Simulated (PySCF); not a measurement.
Mean polarisability (bohr³) of eight halogen compounds: PBE beside ωB97X, computed with PySCF for isolated molecules in the bases named; differences from unrounded values. The eight are the first of their class met in an unordered collection, after screening for sound electronic states; none was chosen by its value. Each molecule has one DFT geometry for both levels.

```
molecule                                                                   basis  ωB97X   PBE  difference
---------------------------------------------------------------------  ---------  -----  ----  ----------
2-chlorobuta-1,3-diene (C₄H₅Cl), SMILES C=CC(=C)Cl                     def2-TZVP   63.1  65.0         1.9
C4H3Cl2F, SMILES F[C@@H](Cl)C=C=CCl                                    def2-TZVP   77.2  81.4         4.2
C4H6ClF, SMILES C=CC[C@H](F)Cl                                         def2-TZVP   61.8  64.4         2.7
(3Z)-4-fluoropenta-1,3-diene (C5H7F), SMILES C/C(=C/C=C)F              def2-TZVP   67.5  70.3         2.8
C4H6ClF, SMILES C[C@]1(F)C[C@H]1Cl                                     def2-TZVP   58.0  60.6         2.7
C₅H₅F, SMILES C=C=CC(=C)F                                              def2-TZVP   69.1  71.2         2.1
F6Se, SMILES F[Se](F)(F)(F)(F)F                                        def2-TZVP   32.0  33.5         1.6
1-chloro-1,3-difluorobuta-1,2-diene (C₄H₃ClF₂), SMILES FC(C)=C=C(F)Cl  def2-TZVP   65.0  68.1         3.0
```

PBE lies below ωB97X in 0 and above it in 8 of the eight; the mean signed difference is 2.6 and the largest 4.2 bohr³.
